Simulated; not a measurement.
Excited configurations of Bh IV: one electron is placed in a higher orbital outside [Rn] 5f14 6d3. The ground configuration is [Rn] 5f14 6d4. All-electron calculation, scalar-relativistic Kohn-Sham, PBE, spin-unpolarised, spherical densities, finite nucleus; Fermi nuclear charge, rms radius 5.97 fm (estimated from 0.836 A^(1/3) + 0.57 fm). Program: a radial shooting solver on a logarithmic mesh with Libxc functionals. Excitation = E - E(ground); binding = E(ion) - E, where the ion is the core of charge +4; n* = 4/sqrt(2 binding) in atomic units, and the quantum defect is n - n*.

6f: excitation (eV) 21.598; binding (eV) 14.851; n* 3.829; quantum defect 2.171; eigenvalue (eV) -12.166; <r> (bohr) 3.942
7s: excitation (eV) -0.056; binding (eV) 36.506; n* 2.442; quantum defect 4.558; eigenvalue (eV) -32.119; <r> (bohr) 2.450
7p: excitation (eV) 10.779; binding (eV) 25.670; n* 2.912; quantum defect 4.088; eigenvalue (eV) -22.320; <r> (bohr) 3.148
7d: excitation (eV) 19.984; binding (eV) 16.465; n* 3.636; quantum defect 3.364; eigenvalue (eV) -14.288; <r> (bohr) 4.438
7f: excitation (eV) 26.778; binding (eV) 9.671; n* 4.744; quantum defect 2.256; eigenvalue (eV) -8.388; <r> (bohr) 7.136

The Delta-SCF ionisation energy is 36.450 eV (NIST Atomic Spectra Database: 37.3 eV, semi-empirical). Self-interaction in the functional shifts the binding energies and quantum defects, so they are the method's values and not measured ones. Spin polarisation and multiplet splitting are left out, so open shells lie too high by an amount that depends on their filling. Spin-orbit splitting is averaged out at the scalar-relativistic level. A negative excitation energy means that this level of theory puts the configuration below the NIST ground configuration.

Beside tabulated values, note that spin-unpolarised runs miss the spin-polarisation part of the exchange energy of open shells, and scalar-relativistic runs lack spin-orbit coupling.

Timing: 7 timed runs behind this took 0.2 to 0.22 s of wall time each (median 0.21 s), on one thread (processor not recorded).
